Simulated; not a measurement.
CH9ClSi2, singlet: a relaxation.

Input (in.yaml):

```yaml
crystal:
  periodic: [false, false, false]
  atoms:
    - {symbol: Si, position_ang: [0.152799, -0.732329, -0.365325]}
    - {symbol: Cl, position_ang: [2.259660, 0.156191, 0.989824]}
    - {symbol: H, position_ang: [1.162566, -1.395065, -1.208651]}
    - {symbol: H, position_ang: [-1.064950, -0.593984, -1.248682]}
    - {symbol: C, position_ang: [-0.453674, -1.468154, 1.222827]}
    - {symbol: H, position_ang: [0.934898, 0.748348, -0.000000]}
    - {symbol: Si, position_ang: [-0.174984, 1.755042, -0.883128]}
    - {symbol: H, position_ang: [-1.258086, -2.178102, 1.011239]}
    - {symbol: H, position_ang: [-0.848048, -0.682591, 1.870987]}
    - {symbol: H, position_ang: [0.364198, -1.958174, 1.748864]}
    - {symbol: H, position_ang: [-1.538202, 1.834906, -0.310352]}
    - {symbol: H, position_ang: [-0.178941, 1.589946, -2.353906]}
    - {symbol: H, position_ang: [0.642764, 2.923766, -0.473697]}
basis:
  gaussian: {orbitals: def2-SVP}
hamiltonian: {xc: lda}
relax: {f_tol: 0.03, max_steps: 60, escape_saddle: true}
```

Run by:

```bash
dft run in.yaml --threads 8 --pin off --events-out ev --progress --plain --max-ram 19148MiB
```

Output of the program:

```
Error: invalid value for `relax.escape_saddle`: a Gaussian basis doesn't support `true`; leave it out, and run phonons on the result
```

Time: 0.05 s of wall clock on 8 CPU threads of an Intel Xeon Platinum 8375C; the host was shared. Peak host memory: 0.63 GiB.


The program refused the input.